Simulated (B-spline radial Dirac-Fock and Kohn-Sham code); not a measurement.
# Photoelectron lines of U³⁺ at 1810 eV

System: U³⁺, [Rn] 5f3.

Calculated with a radial atomic solver, using a relativistic central-field model (Hartree-Slater potential of the initial state, Latter tail, multipole expansion of the photon field, Dirac-Fock thresholds). The asymmetry parameter β is from the dipole term alone. Kinetic energies are from the vacuum level. Open shells are spread statistically over j, without multiplet splitting.

| subshell | electrons | binding (eV) | kinetic (eV) | σ (kb) | β |
| --- | --- | --- | --- | --- | --- |
| 4s | 2 | 1479.2 | 330.8 | 22.2 | 1.54 |
| 4p1/2 | 2 | 1312.7 | 497.3 | 21.5 | 0.91 |
| 4p3/2 | 4 | 1081.6 | 728.4 | 85.0 | 1.05 |
| 4d3/2 | 4 | 815.5 | 994.5 | 120 | 0.86 |
| 4d5/2 | 6 | 773.0 | 1037.0 | 178 | 1.10 |
| 4f5/2 | 6 | 421.3 | 1388.7 | 167 | 1.00 |
| 4f7/2 | 8 | 410.6 | 1399.4 | 212 | 1.01 |
| 5s | 2 | 357.6 | 1452.4 | 7.55 | 1.67 |
| 5p1/2 | 2 | 291.0 | 1519.0 | 7.32 | 1.49 |
| 5p3/2 | 4 | 237.0 | 1573.0 | 22.4 | 1.41 |
| 5d3/2 | 4 | 136.3 | 1673.7 | 23.4 | 1.18 |
| 5d5/2 | 6 | 128.2 | 1681.8 | 33.7 | 1.34 |
| 5f5/2 | 1.29 | 30.14 | 1779.9 | 2.92 | 1.10 |
| 5f7/2 | 1.71 | 29.38 | 1780.6 | 3.63 | 1.10 |
| 6s | 2 | 78.87 | 1731.1 | 1.68 | 1.70 |
| 6p1/2 | 2 | 57.32 | 1752.7 | 1.42 | 1.55 |
| 6p3/2 | 4 | 47.73 | 1762.3 | 3.89 | 1.46 |

Branching ratios of the spin-orbit partners (statistical value in brackets): 4p 3.95 (2.00), 4d 1.48 (1.50), 4f 1.27 (1.33), 5p 3.06 (2.00), 5d 1.44 (1.50), 5f 1.24 (1.33), 6p 2.74 (2.00).

Run: 5.2 s of CPU time on 1 thread of Intel(R) Xeon(R) 6975P-C (shared host), peak memory 0.53 GiB.
